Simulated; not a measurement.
Reactions of C3H5BrO, SMILES `OCC=CBr`.

Program: an electronic-structure code. Geometries: PBE0-D4/def2-TZVP. ΔE: electronic, gas phase. CCSD(T)/CBS adds triple-zeta CCSD(T) − MP2 to the extrapolated MP2 energy (def2 sets, frozen cores). This one scheme is used for every species, atoms too. Double bonds are as drawn, so ΔE can hold a change between cis and trans. DFT in def2-TZVPP. B3LYP here is the variant with VWN-RPA as its local correlation; programs differ in this. Open shells (•) are unrestricted, without spin–orbit coupling. Spin–orbit coupling would lower the free atoms: a little for C, O; clearly for Br. For Br outer-core shells are correlated without core-valence functions, so the limit isn't a true one: a few kJ/mol of doubt a bond, and 10 to 20 or more in all where bonds break to atoms. Scalar relativity is left out up to krypton. Each species was taken in one conformer, which may not be the lowest. Close contacts that the SMILES don't draw, and that count in the energies: O···B 1.68 Å in `BCO`.

```
                                 reaction  ωB97M-V (kJ/mol)  PBE0-D4 (kJ/mol)  ωB97X-V (kJ/mol)  B3LYP-D4 (kJ/mol)
         `OC/C=C/Br` + H₂ → `C=CCO` + HBr               -73               -69               -72                -70
    `OC/C=C/Br` + H–F → `FC/C=C/Br` + H₂O                -3                 0                -3                 -4
                `OC/C=C/Br` → `O/C=C\CBr`               -27               -29               -26                -30
     `OC/C=C/Br` → Br• + 3 C• + 5 H• + O•              3872              3901              3865               3863
    `OC/C=C/Br` + HCl → `OC/C=C/Cl` + HBr                 3                 3                 3                  3
    `OC/C=C/Br` + CH₄ → `CC/C=C\Br` + H₂O               -39               -40               -36                -35
  `OC/C=C/Br` + HBr → `Br/C=C\Br` + CH₃OH                38                36                38                 34
              `OC/C=C/Br` → `C/C(O)=C/Br`               -54               -57               -53                -52
      `OC/C=C/Br` + BH₃ → `BCO` + `C=CBr`               -35               -34               -29                -26
`OC/C=C/Br` + `N=CS` → `N=CSCO` + `C=CBr`                 3                 3                 4                  1
```

**Question.** Give the CCSD(T)/CBS values in the same order. (Best estimate.)

**Answer.** Computed: -71, 1, -24, 3874, 6, -47, 36, -50, -28, 2 kJ/mol.

Largest T1 diagnostic: 0.014, for `N=CS`.

Wall times of runs on species here (2 to 12 atoms): PBE0-D4/def2-TZVPP single point (20 runs), 0.05 to 5.5 s each on 2 to 4 threads; B3LYP-D4/def2-TZVPP single point (20 runs), 0.1 to 8 s each on 2 to 4 threads; B97M-V/def2-TZVPP single point (17 runs), 0.15 to 11 s each on 2 to 4 threads; wB97M-V/def2-TZVPP single point (20 runs), 0.15 to 20 s each on 2 to 4 threads; CCSD(T)/def2-TZVPP single point (20 runs), 0.1 s to 6.1 min each on 2 to 4 threads, plus one NVIDIA H100 GPU for one of the runs; PBE0-D4/def2-TZVP vibrational analysis (17 runs), 0.15 s to 3.1 min each on 2 to 4 threads. They ran on various AMD EPYC, Arm Neoverse and Intel Xeon processors (where recorded). Some hosts and some GPUs were shared, so the times are rough. The program was a development build.
